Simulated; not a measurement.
Reaction (SMILES): [Rb][I] → [I][Rb] as doublet, charge +1 + e-

Wanted: adiabatic ionisation energy (0 K, with zero-point energies), in eV. Terms: no spin-orbit coupling; UHF or UKS for open shells; LANL2DZ with its own core potentials from Na on; def2 sets with scalar-relativistic core potentials past Kr. First-principles rows: single points at B3LYP-D3(BJ) geometries, with unscaled harmonic terms from B3LYP/6-31G* (LANL2DZ past Ar) at its own minima. The spin state of an ion or metal species was assumed, not searched.

```json
[
 {"species": "[Rb][I]", "coefficient": "-1", "E at B3LYP/LANL2DZ, Eh": "-35.33272", "E at PBE0/def2-TZVPD, Eh": "-321.89914", "zero-point energy, kcal/mol": "0.17"},
 {"species": "[Rb][I] as doublet, charge +1", "coefficient": "+1", "E at B3LYP/LANL2DZ, Eh": "-35.07214", "E at PBE0/def2-TZVPD, Eh": "-321.62889", "zero-point energy, kcal/mol": "0.05"}
]
```

 1 Eh = 27.2114 eV and 1 eV = 23.0605 kcal/mol.

Question: Compute it at each level from the table.

Answer: 
- B3LYP/LANL2DZ: the sum of coefficient times E is 0.26058 Eh, or 7.091 eV; the thermal terms add -0.005. Result: 7.09 eV.
- PBE0/def2-TZVPD: the sum of coefficient times E is 0.27025 Eh, or 7.354 eV; the thermal terms add -0.005. Result: 7.35 eV.
